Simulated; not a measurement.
Spin states of Nb(O)Cl3, started from a rough parent molecule geometry. Each multiplicity (1, 3) was relaxed separately from this start (or a copy with other small noise):

```xyz
5

Nb     0.1364    -0.0574    -0.0547
O      1.5485    -0.6525    -0.7768
Cl     0.5476     0.9090     1.8392
Cl    -0.8790     1.4297    -1.3716
Cl    -1.3534    -1.6288     0.3639
```

Charge 0. Energies are electronic, without zero-point terms. Runs at multiplicity 5 are not shown (unconverged, doubtful or too high), so this orders the listed states alone. The multiplicity alone is fixed; the spatial state is the one that the search reached.

Task: What spin state does PBE0/def2-TZVP with def2 ECPs (unrestricted) prefer here?

Result: Singlet < triplet. The singlet lies lowest; the triplet follows 86.7 kcal/mol above it.

```json
[
 {"state": "singlet", "ΔE (kcal/mol)": "0.0", "<S²>": "0.00", "point group": "C3v", "bonding": "same bonds, tetrahedral", "Hessian": "minimum"},
 {"state": "triplet", "ΔE (kcal/mol)": "86.7", "<S²>": "2.01", "point group": "Cs", "bonding": "same bonds, four-coordinate with largest angles of 122° and 114°", "Hessian": "minimum"}
]
```

- singlet: distances Nb1–O2 1.675 Å, Nb1–Cl3 2.274 Å, Nb1–Cl4 2.274 Å, Nb1–Cl5 2.274 Å; angles at Nb1 108, 108, 108, 111, 111, 111°.
- triplet: distances Nb1–O2 1.923 Å, Nb1–Cl3 2.276 Å, Nb1–Cl4 2.271 Å, Nb1–Cl5 2.276 Å; angles at Nb1 104, 104, 107, 107, 114, 122°.

Spin–orbit coupling is left out, which matters for heavy atoms.
